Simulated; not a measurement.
C₂H₃BFN, SMILES `FB1CC=N1`. Charge 0, multiplicity 1.

```xyz
8

F    -0.0031   -2.3368   -0.2502
B     0.1969   -1.0473   -0.1411
C    -0.7130    0.2586   -0.1636
C     0.6581    0.7127    0.2915
N     1.4288   -0.3202    0.2067
H    -1.0116    0.6575   -1.1348
H    -1.5338    0.3771    0.5462
H     0.9778    1.6985    0.6455
```

(1) What are the harmonic wavenumbers in cm⁻¹ at PBE0-D4/def2-TZVP (finite differences of forces, unscaled)? (Estimate.)

(2) Is this a minimum?

(3) Give the ideal-gas thermochemistry at 298.15 K and 1 bar (rigid rotor, harmonic oscillator; point group C1, symmetry number 1).

(4) And at 400, 500, 600, 800 and 1000 K?

## Answers

(1) The program gave: 46, 396, 478, 615, 831, 868, 931, 977, 1075, 1122, 1147, 1313, 1419, 1485, 1610, 3079, 3090, 3136.

(2) Yes, all 18 modes are real.

(3) Zero-point energy 141.3 kJ/mol; H(298) − E = 156.1 kJ/mol; entropy 298.9 J/(mol·K), of which translation 162.0, rotation 103.8, vibration 33.1; G(298) − E = 67.0 kJ/mol. Modes under 100 cm⁻¹ are hindered rotations or soft bends, so the harmonic entropy is rough.

(4) 
| T (K) | H − E (kJ/mol) | S (J/mol/K) | G − E (kJ/mol) |
| --- | --- | --- | --- |
| 400 | 164.2 | 322.2 | 35.3 |
| 500 | 173.8 | 343.5 | 2.0 |
| 600 | 184.7 | 363.3 | -33.3 |
| 800 | 209.5 | 398.9 | -109.6 |
| 1000 | 237.1 | 429.7 | -192.6 |

Wall times of runs on this molecule (8 atoms): PBE0-D4/def2-TZVP relaxation, 47 s; PBE0-D4/def2-TZVP vibrational analysis, 89 s. They ran on 2 threads of Arm Neoverse V2. The hosts were shared with other jobs. The program was a development build.
